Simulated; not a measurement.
Harmonic frequencies (cm⁻¹) at PBE0-D4/def2-TZVP from the program: 249, 286, 515, 576, 868, 947, 1131, 1446, 3118.

Q: Which molecule is it?
A. `C#[C][Zn][F]`
B. `[Cl][In]([Cl])[CH]1BO1`
C. `BC=C=O`
D. `F[C]1=[CH][Zn]1`

A: D.

Wall-clock times of runs on species here: PBE0-D4/def2-TZVP vibrational analysis (4 runs), 47 s to 2.4 min each. They ran on 2 to 4 threads of various Arm Neoverse and Intel Xeon processors. Shared hosts; development build.
